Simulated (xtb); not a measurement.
Someone meant to run GFN2-xTB (xtb) on benzoquinone (C6H4O2), singlet, at a GFN2-xTB geometry.

Here is a job for xtb.
```
$ xtb mol.xyz --gfn 2 --chrg 0 --uhf 0 --json

# file mol.xyz
11

O     2.61718484    0.51914830   -0.01082416
C     1.42622774    0.28290845   -0.00589860
C     0.41173671    1.35470827    0.04155026
C    -0.89730690    1.09504462    0.04696421
C    -1.42622774   -0.28290845    0.00589860
O    -2.61718484   -0.51914830    0.01082416
C    -0.41173671   -1.35470827   -0.04155026
C     0.89730690   -1.09504462   -0.04696421
H     0.79604929    2.36494929    0.07169503
H    -1.63787548    1.88215271    0.08176126
H    -0.79604929   -2.36494929   -0.07169503
H     1.63787548   -1.88215271   -0.08176126
```

Output, abridged:

```
   ID    Z sym.   atoms
    1    8 O      1, 6
    2    6 C      2-5, 7, 8
    3    1 H      9-11

           -------------------------------------------------
          |                Calculation Setup                |
           -------------------------------------------------

           -------------------------------------------------
          |                 G F N 2 - x T B                 |
           -------------------------------------------------

          ...................................................
          :                      SETUP                      :
          :.................................................:
          :  # basis functions                  35          :
          :  # atomic orbitals                  35          :
          :  # shells                           19          :
          :  # electrons                        39          :
          :  max. iterations                   250          :
          :  Hamiltonian                  GFN2-xTB          :
          :  restarted?                      false          :
          :  GBSA solvation                  false          :
          :  PC potential                    false          :
          :  electronic temp.          300.0000000     K    :
          :  accuracy                    1.0000000          :
          :  -> integral cutoff          0.2500000E+02      :
          :  -> integral neglect         0.1000000E-07      :
          :  -> SCF convergence          0.1000000E-05 Eh   :
          :  -> wf. convergence          0.1000000E-03 e    :
          :  Broyden damping             0.4000000          :
          :  net charge                          0          :
          :  unpaired electrons                  0          :
          ...................................................

 iter      E             dE          RMSdq      gap      omega  full diag
   1    -22.5964852 -0.225965E+02  0.661E+00    0.29       0.0  T
   2    -22.5052087  0.912765E-01  0.430E+00    0.19       1.0  T
   3    -22.2797013  0.225507E+00  0.528E+00    0.88       1.0  T
   4    -22.5996300 -0.319929E+00  0.254E+00    0.36       1.0  T
   5    -22.6159330 -0.163030E-01  0.157E+00    0.32       1.0  T
   6    -22.6270849 -0.111519E-01  0.104E+00    0.23       1.0  T
   7    -22.6323854 -0.530057E-02  0.647E-01    0.16       1.0  T
   8    -22.6240728  0.831261E-02  0.110E+00    0.01       1.0  T
[...]
         :: total energy             -22.338858499477 Eh    ::
[...]
     6   8 O        0.858    -0.309    19.943     5.987
     7   6 C        2.897    -0.038    28.952     8.822
     8   6 C        1.971    -0.062    32.734     9.239
     9   1 H        0.925     0.098     1.800     2.098
    10   1 H        0.925     0.094     1.844     2.124
    11   1 H        0.925     0.098     1.801     2.099

 Mol. C6AA /au·bohr⁶  :       1959.042727
 Mol. C8AA /au·bohr⁸  :      49525.118846
 Mol. α(0) /au        :         69.638496

Wiberg/Mayer (AO) data.
largest (>0.10) Wiberg bond orders for each atom

 ---------------------------------------------------------------------------
     #   Z sym  total        # sym  WBO       # sym  WBO       # sym  WBO
 ---------------------------------------------------------------------------
     1   8 O    2.033 --     2 C    1.786
     2   6 C    3.896 --     1 O    1.786     8 C    1.047     3 C    0.996
     3   6 C    3.931 --     4 C    1.813     2 C    0.996     9 H    0.945
     4   6 C    3.950 --     3 C    1.813     5 C    1.033    10 H    0.948
     5   6 C    3.881 --     6 O    1.771     4 C    1.033     7 C    0.973
     6   8 O    2.064 --     5 C    1.771     8 C    0.137
     7   6 C    3.951 --     8 C    1.883     5 C    0.973    11 H    0.938
     8   6 C    3.332 --     7 C    1.883     2 C    1.047     6 O    0.137
     9   1 H    0.986 --     3 C    0.945
    10   1 H    0.987 --     4 C    0.948
    11   1 H    0.983 --     7 C    0.938
 ---------------------------------------------------------------------------

Topologies differ in total number of bonds
Writing topology from bond orders to xtbtopo.mol

molecular dipole:
                 x           y           z       tot (Debye)
 q only:       -0.286       0.401       0.017
   full:       -0.455       0.506       0.022       1.730
molecular quadrupole (traceless):
                xx          xy          yy          xz          yz          zz
 q only:      -12.283      -2.629       8.961       0.080       0.220       3.322
  q+dip:      -14.507      -2.376      11.824       0.106       0.337       2.683
   full:      -16.617      -2.854      10.425       0.151       0.175       6.192

           -------------------------------------------------
          | TOTAL ENERGY              -22.338858499477 Eh   |
          | GRADIENT NORM               0.065636875928 Eh/α |
          | HOMO-LUMO GAP               0.081409705484 eV   |
           -------------------------------------------------

normal termination of xtb
```

Task: Why isn't this the intended calculation, and what should change?

Result: The first line of the XYZ file counts one atom too few. The run ends without an error, but with the wrong result: -22.33886 Eh against -22.94109 Eh for the correct input (377.9 kcal/mol). Signs: gap 0.08 eV in place of 1.40 eV; gradient norm 0.066 Eh/bohr in place of 0.000 Eh/bohr. Mend: give the true count.
```diff
 # file mol.xyz
-11
+12
```
